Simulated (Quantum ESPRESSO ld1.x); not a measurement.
Results of a calculation; reference values are marked as such.
Task: The aim is the germanium ion Ge3+ in [Ar] 3d10 4s1. This ld1.x (Quantum ESPRESSO 7.5) run was made with `OMP_NUM_THREADS=1 ld1.x < ld1.in > ld1.out`. Can the result be used? Name any fault.

```
 &input
    zed=32.0,
    iswitch=1,
    rel=1,
    dft='PBESOL',
    config='[Ar] 3d10 4s1',
    xmin=-1.0,
    prefix='ld1',
    max_out_wfc=37,
    file_charge='ld1.rho',
 /
```

Output (excerpt):

```
     Program LD1 v.7.5 starts

 %%%%%%%%%%%%%%%%%%%%%%%%%%%%%%%%%%%%%%%%%%%%%%%%%%%%%%%%%%%%%%%%%%%%%%%%%%%%%%
     Error in routine ld1_readin (1):
     wrong xmin
 %%%%%%%%%%%%%%%%%%%%%%%%%%%%%%%%%%%%%%%%%%%%%%%%%%%%%%%%%%%%%%%%%%%%%%%%%%%%%%

     stopping ...
```

Result: No (refused). The line at issue: xmin=-1.0. The program stops in ld1_readin with "wrong xmin": xmin is refused above -2. The sound input gives -2095.174 hartree.
